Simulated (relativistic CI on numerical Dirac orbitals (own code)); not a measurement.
Calculated at this level of theory: Dirac-Coulomb-Breit CI, orbitals from a KLI potential per configuration, a model potential for QED, unscaled Slater integrals (own radial code, finite nucleus).

Configurations in the expansion (outside the closed core [Xe] 4f14 5d10): 5f¹⁴6s²6p⁶6d, 5f¹⁴6s²6p⁶7s, 5f¹⁴6s²6p⁶6f, 5f¹⁴6s²6p⁵6d², 5f¹⁴6s²6p⁶5g, 5f¹⁴6s²6p⁶7p, 5f¹⁴6s²6p⁶6g, 5f¹⁴6s²6p⁵6d6f, 5f¹⁴6s²6p⁶7d, 5f¹⁴6s6p⁶6d², 5f¹³6s²6p⁶6d5g, 5f¹⁴6s²6p⁶8s, 5f¹⁴6s²6p⁵6d7s, 5f¹³6s²6p⁶6d², 5f¹⁴6s²6p⁵6d6g, 5f¹⁴6s²6p⁶8p, 5f¹⁴6s²6p⁶7f, 5f¹⁴6s²6p⁵6d5g, 5f¹⁴6s6p⁶6d6f, 5f¹⁴6s²6p⁵6d7p, 5f¹³6s²6p⁶6d7s, 5f¹⁴6s²6p⁶9s, 5f¹⁴6p⁶6d³, 5f¹⁴6p⁵6d⁴. Double excitations out of closed p, d and f shells are left out; levels of such configurations are missing from the list, as are those of other unlisted configurations, and high levels can miss mixing partners. These lack a partner that the ground configuration has and come out too high: 5f¹⁴6s²6p⁵6d6f, 5f¹³6s²6p⁶6d5g, 5f¹⁴6s²6p⁵6d7s, 5f¹³6s²6p⁶6d², 5f¹⁴6s²6p⁵6d6g.

At this charge energies of transitions that change n are usually good to better than 1 %, and those within a shell (Δn = 0) to a few per cent.

Outline of the computed level scheme of Og XVIII. Lowest level of each configuration: 5f¹⁴6s²6p⁶6d ²D3/2 at 0.000 eV; 5f¹⁴6s²6p⁶7s ²S1/2 at 43.367 eV; 5f¹⁴6s²6p⁶7p ²P°1/2 at 64.398 eV; 5f¹⁴6s²6p⁵6d² ⁴D°3/2 at 65.450 eV; 5f¹⁴6s²6p⁶5g ²G7/2 at 79.227 eV; 5f¹⁴6s²6p⁶6f ²F°7/2 at 85.398 eV; 5f¹⁴6s²6p⁵6d7s ⁴P°1/2 at 108.377 eV.

Some strong electric-dipole decays among the lowest 45 levels: 5f¹⁴6s²6p⁶6f ²F°5/2 → 5f¹⁴6s²6p⁶6d ²D3/2 (6.1e+11 s⁻¹); 5f¹⁴6s²6p⁶7p ²P°3/2 → 5f¹⁴6s²6p⁶6d ²D5/2 (4.5e+11 s⁻¹); 5f¹⁴6s²6p⁵6d² ²D°5/2 → 5f¹⁴6s²6p⁶6d ²D5/2 (4.4e+11 s⁻¹); 5f¹⁴6s²6p⁵6d² ²F°7/2 → 5f¹⁴6s²6p⁶6d ²D5/2 (3.7e+11 s⁻¹); 5f¹⁴6s²6p⁵6d7s ²P°1/2 → 5f¹⁴6s²6p⁶6d ²D3/2 (3.6e+11 s⁻¹); 5f¹⁴6s²6p⁵6d² ²P°1/2 → 5f¹⁴6s²6p⁶6d ²D3/2 (3.5e+11 s⁻¹); 5f¹⁴6s²6p⁵6d7s ²F°5/2 → 5f¹⁴6s²6p⁶6d ²D3/2 (3.5e+11 s⁻¹); 5f¹⁴6s²6p⁵6d² ²D°3/2 → 5f¹⁴6s²6p⁶6d ²D3/2 (3.1e+11 s⁻¹).

LS names give the leading component of a level, which can be under half, so a name can repeat, a term be missing and a line seem to break the LS rules.

Timing: the run behind this took 3.8 s (wall time) on one thread of Arm Neoverse V1. The host was shared, so the time is rough.
